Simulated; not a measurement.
Reactions of CH6AlFGe (`F[CH2][AlH][GeH3]`).

Program: an electronic-structure code. Geometries: PBE0-D4/def2-TZVP. ΔE: electronic, gas phase. CCSD(T)/CBS adds triple-zeta CCSD(T) − MP2 to the extrapolated MP2 energy (def2 sets, frozen cores). This one scheme is used for every species. DFT in def2-TZVPP. B3LYP here is the variant with VWN-RPA as its local correlation; programs differ in this. For Br, Ge outer-core shells are correlated without core-valence functions, which leaves a few kJ/mol of doubt a bond. Scalar relativity is left out up to krypton. Each species was taken in one conformer, which may not be the lowest.

| reaction | B3LYP-D4 (kJ/mol) | CCSD/CBS(def2) (kJ/mol) | CCSD(T)/CBS(def2) (kJ/mol) |
| --- | --- | --- | --- |
| `F[CH2][AlH][GeH3]` + `CO[SiH](Cl)OC` → `C[O][AlH][CH2]F` + `CO[SiH](Cl)[GeH3]` | -5 | 2 | 1 |
| `F[CH2][AlH][GeH3]` + `NCS` → `NC[S][GeH3]` + `F[CH2][AlH2]` | -23 | -20 | -22 |
| `F[CH2][AlH][GeH3]` + `OB(F)Br` → `F[CH2][AlH][Br]` + `O[B](F)[GeH3]` | -54 | -58 | -57 |
| `F[CH2][AlH][GeH3]` + SiH₄ → `F[CH2][AlH][SiH3]` + GeH₄ | 24 | 26 | 25 |
| `F[CH2][AlH][GeH3]` + CH₃OH → `C[O][AlH][CH2]F` + GeH₄ | -116 | -111 | -110 |
| `F[CH2][AlH][GeH3]` → `[AlH2][GeH3]` + `[CH]F` | 381 | 377 | 380 |
| `F[CH2][AlH][GeH3]` + BH₃ → `B[CH2][AlH][GeH3]` + H–F | -154 | -166 | -171 |
| `F[CH2][AlH][GeH3]` + H–F → `[F][AlH][GeH3]` + `CF` | -213 | -213 | -211 |
| `F[CH2][AlH][GeH3]` + `C#CCC` → `C#[C][AlH][GeH3]` + `CCCF` | -75 | -84 | -84 |
| `F[CH2][AlH][GeH3]` + `[CH3][Al]([CH3])[F]` → `[CH3][Al]([F])[GeH3]` + `[CH3][AlH][CH2]F` | 5 | 4 | 4 |

Largest T1 diagnostic: 0.018, for `[CH]F`.

Wall-clock times of runs on species here (2 to 13 atoms): PBE0-D4/def2-TZVPP single point (27 runs), 0.15 to 14 s each on 2 to 4 threads, plus one NVIDIA H100 GPU for one of the runs; PBE0-D4/def2-TZVP vibrational analysis (22 runs), 1.2 s to 3.4 min each on 2 to 4 threads. They ran on various AMD EPYC, Arm Neoverse and Intel Xeon processors (where recorded). Some hosts and some GPUs were shared with other jobs. The program was a development build.
